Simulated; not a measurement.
Results of a calculation; reference values are marked as such.
All-electron atom: Cm46+ in [Kr] 4d10 4f4 (the NIST ground configuration). Level of theory: non-relativistic Kohn-Sham, PBE, spin-polarised, spherical densities, point nucleus; open shells are filled with parallel spins first (spin-orbit coupling, left out, can overturn this in heavy ions); relativity is left out, which matters for an element this heavy (a radial shooting solver on a logarithmic mesh with Libxc functionals). Some entries of the table are withheld. Estimate them.

| orbital | occ. | eigenvalue (hartree) | <r^2> (bohr^2) | <r> (bohr) |
|---|---|---|---|---|
| 1s down | 1 | -4107.256 | 0.0003312 | 0.01575 |
| 1s up | 1 | -4107.255 | 0.0003312 | 0.01575 |
| 2s up | 1 | -779.6665 | 0.005068 | 0.06579 |
| 2s down | 1 | -779.6433 | 0.005067 | 0.06579 |
| 2p up | 3 | -757.7537 | 0.003717 | 0.05545 |
| 2p down | 3 | -757.7403 | 0.003716 | 0.05545 |
| 3s up | 1 | -252.8757 | 0.02987 | 0.1621 |
| 3s down | 1 | -252.5127 | 0.02984 | 0.1620 |
| 3p up | 3 | -242.2651 | 0.02717 | 0.1535 |
| 3p down | 3 | -241.9387 | 0.02713 | 0.1533 |
| 3d up | 5 | -222.5424 | 0.02044 | 0.1327 |
| 3d down | 5 | -222.3134 | 0.02040 | 0.1326 |
| 4s up | 1 | -111.4144 | 0.1189 | 0.3255 |
| 4s down | 1 | -111.1196 | 0.1192 | 0.3259 |
| 4p up | 3 | -106.4551 | 0.1169 | 0.3217 |
| 4p down | 3 | -106.1537 | 0.1172 | 0.3221 |
| 4d up | 5 | (1) | 0.1100 | 0.3104 |
| 4d down | 5 | (2) | 0.1104 | 0.3109 |
| 4f up | 4 | -85.59820 | 0.09083 | 0.2830 |
| 4f down | 0 | -85.18602 | 0.09127 | 0.2836 |
| 5s up | 0 | -62.42573 | (3) | (4) |
| 5s down | 0 | -62.30448 | (5) | (6) |
| 5p up | 0 | -60.03069 | 0.3601 | 0.5675 |
| 5p down | 0 | -59.90845 | 0.3611 | 0.5683 |

Answer. 
(1) 4d up eigenvalue (hartree): -97.40089
(2) 4d down eigenvalue (hartree): -97.07330
(3) 5s up <r^2> (bohr^2): 0.3553
(4) 5s up <r> (bohr): 0.5648
(5) 5s down <r^2> (bohr^2): 0.3562
(6) 5s down <r> (bohr): 0.5655

The run behind this took 0.19 s of wall time on one thread (processor not recorded).
